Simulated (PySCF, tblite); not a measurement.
Isomers of CH12O2Si4. Level: GFN2-xTB in tblite, geometry and Hessian alike; calculated harmonic values, unscaled, isolated species. Errors from tens to a few hundred cm⁻¹ against measured bands are possible. Modes of hydrogen on silicon can be 10 to 20 % off. One conformer each.

Electronic energies: PBE0/pcSseg-1 single points on the GFN2-xTB geometries (PySCF, gas phase).

```csv
SMILES,"electronic energy, lowest = 0 (kcal/mol)"
[SiH3]C[SiH2]O[SiH2]O[SiH3],0.0
C[SiH2][Si@@](O)([SiH3])O[SiH3],25.1
CO[Si@](O)([SiH3])[SiH2][SiH3],60.3
```

Problem. How do GFN2-xTB zero-point energies change the relative energies?

Solution. 
| SMILES | ZPE (kcal/mol) | of it from modes above 1550 cm⁻¹ | electronic (kcal/mol) | with ZPE, lowest = 0 (kcal/mol) | lowest mode (cm⁻¹) | rings |
| --- | --- | --- | --- | --- | --- | --- |
| [SiH3]C[SiH2]O[SiH2]O[SiH3] | 73.0 | 40.8 | 0.0 | 0.0 | 16i | 0 |
| C[SiH2][Si@@](O)([SiH3])O[SiH3] | 74.4 | 43.5 | 25.1 | 26.5 | 19i | 0 |
| CO[Si@](O)([SiH3])[SiH2][SiH3] | 74.5 | 42.9 | 60.3 | 61.8 | 12 | 0 |

The zero-point energies span 1.5 kcal/mol, from `[SiH3]C[SiH2]O[SiH2]O[SiH3]` to `CO[Si@](O)([SiH3])[SiH2][SiH3]`. Slightly imaginary modes are left out of the zero-point energy: `[SiH3]C[SiH2]O[SiH2]O[SiH3]` 15.7i cm⁻¹ and `C[SiH2][Si@@](O)([SiH3])O[SiH3]` 18.8i cm⁻¹. The order is unchanged.

Problem. And how do the electronic energies of GFN2-xTB itself compare?

Solution. `[SiH3]C[SiH2]O[SiH2]O[SiH3]` 0.0; `C[SiH2][Si@@](O)([SiH3])O[SiH3]` 54.5; `CO[Si@](O)([SiH3])[SiH2][SiH3]` 104.2 kcal/mol, lowest = 0. Against the energies above, taken from the same isomer `[SiH3]C[SiH2]O[SiH2]O[SiH3]`, the largest difference is 43.9 kcal/mol.

Wall times with 19 atoms in the input: PBE0/pcSseg-1 NMR shielding in PySCF (3 runs), 29 to 46 s each. They ran on one thread of Arm Neoverse V2 or Intel Xeon 6975P-C. The hosts were shared, so the times are rough.
